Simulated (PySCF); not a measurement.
## C3H12Si2

C3H12Si2 is a small molecule, neutral, singlet. The structure, one conformer, was relaxed in the gas phase by PBE0-D3(BJ)/def2-SVP. No frequency run checks that it is a minimum.

SMILES: C[Si](C)(C)[SiH3]

```xyz
17

C    -1.075    0.357    1.578
Si   -0.126   -0.066    0.004
C     0.171   -1.927   -0.080
C    -1.106    0.488   -1.509
Si    1.945    1.049    0.019
H    -1.247    1.441    1.663
H    -2.056   -0.145    1.581
H    -0.524    0.031    2.474
H     0.741   -2.280    0.792
H     0.729   -2.206   -0.987
H    -0.792   -2.464   -0.096
H    -0.558    0.265   -2.438
H    -2.074   -0.039   -1.552
H    -1.310    1.570   -1.488
H     2.683    0.825   -1.267
H     2.822    0.568    1.136
H     1.765    2.528    0.187
```
Atom numbers follow the order of the file, from 1.

Shieldings: GIAO PBE0/pcSseg-1. Shifts are against computed references at the same level: C TMS (σ 184.4 ppm), H TMS (σ 31.27 ppm), Si TMS (σ 352.0 ppm). Core levels by delta-SCF with SCAN, pcX-2 on the ionised atom and pcseg-1 elsewhere, spin-free X2C (2p3/2 is the spin-free 2p value less a third of a first-order spin-orbit splitting); from the vacuum level, for chosen atoms.

(1) Give the NMR and core-level values of the distinct atoms.

(2) By CAM-B3LYP/def2-SVPD (TDDFT singlets, Tamm-Dancoff triplets, ionisation by delta-SCF), where does absorption start, and what does vertical ionisation take?

## Answers

(1) 
```tsv
atoms	bonded to	σ (ppm)	δ (ppm)	core level (eV)
C1 C3 C4	1 Si + 3 H	184.7	-0.3	1s 289.94
Si2	3 C + 1 Si	368.8	-16.8	2p3/2 105.79
Si5	1 Si + 3 H	457.4	-105.4	2p3/2 106.02
H6 H7 H8	1 C	31.06	0.21	-
H9 H10 H11	1 C	31.06	0.21	-
H12 H13 H14	1 C	31.06	0.21	-
H15 H16 H17	1 Si	27.95	3.32	-
```

Values are those of this one static structure, with the three H of a rotating XH3 group averaged; atoms that internal rotation interchanges would show their mean in an NMR spectrum.

(2) The lowest singlet lies at 7.13 eV (f 0.028), the strongest of the first 6 at 7.98 eV (f 0.411), the lowest triplet at 6.33 eV; vertical ionisation takes 9.51 eV.

Run times: 3 timed runs behind this (inputs of 17 atoms) took 15 to 49 s of wall time each, on one thread of Arm Neoverse V2. For example: PBE0/pcSseg-1 NMR shielding, 15 s; TDDFT CAM-B3LYP/def2-SVPD, 49 s. This isn't a like-for-like benchmark. The hosts were shared, so the times are rough.
